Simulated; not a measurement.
All-electron atom: the berkelium ion Bk3+ in [Rn] 5f8.

Calculated with a radial shooting solver on a logarithmic mesh with Libxc functionals: scalar-relativistic Kohn-Sham, SCAN, spin-polarised, spherical densities, finite nucleus; open shells are filled with parallel spins first (spin-orbit coupling, left out, can overturn this in heavy ions); meta-GGA in the generalised Kohn-Sham scheme; Fermi nuclear charge, rms radius 5.82 fm (estimated from 0.836 A^(1/3) + 0.57 fm).

Energy parts (eV):
part                       energy
total                  -872165.72
kinetic                1048976.38
electron-nucleus      -2226484.70
Hartree                 319510.70
exchange-correlation    -14168.10

Orbitals (lengths in bohr, moments of r in powers of bohr; <r^-3> diverges for s and p1/2):
orbital	occ.	eigenvalue (eV)	<r^-3>
1s down	1	-132225.1	-
1s up	1	-132225.1	-
2s up	1	-25300.00	-
2s down	1	-25299.94	-
2p up	3	-20614.84	59730
2p down	3	-20614.79	59730
3s up	1	-6534.269	-
3s down	1	-6533.590	-
3p up	3	-5245.292	14810
3p down	3	-5244.509	14810
3d up	5	-4212.016	1559
3d down	5	-4211.309	1560
4s up	1	-1745.647	-
4s down	1	-1745.082	-
4p up	3	-1324.132	4006
4p down	3	-1323.633	4005
4d up	5	-929.0420	389.5
4d down	5	-928.4272	389.4
4f up	7	-523.4235	88.81
4f down	7	-522.4412	88.81
5s up	1	-419.9274	-
5s down	1	-417.2986	-
5p up	3	-287.0151	994.6
5p down	3	-283.6785	1002
5d up	5	-153.9240	81.37
5d down	5	-150.0291	81.76
6s up	1	-83.0358	-
6s down	1	-81.5786	-
6p up	3	-51.5966	157.2
6p down	3	-50.1083	156.7
5f up	7	-33.2459	9.621
5f down	1	-29.1251	9.421

The highest occupied level is 5f down at -29.125 eV. The spin density at the nucleus is -26.57 e/bohr^3 (1s 0.16, 2s -5.38, 3s -26.07, 4s 24.64, 5s -79.30, 6s 59.36). Summed over all electrons, <r^2> = 49.68 bohr^2, which gives a Langevin (diamagnetic) susceptibility term of -39.3 x 10^-6 cm^3/mol.

Time and hardware: the calculation behind this took 0.35 s on one thread (processor not recorded).
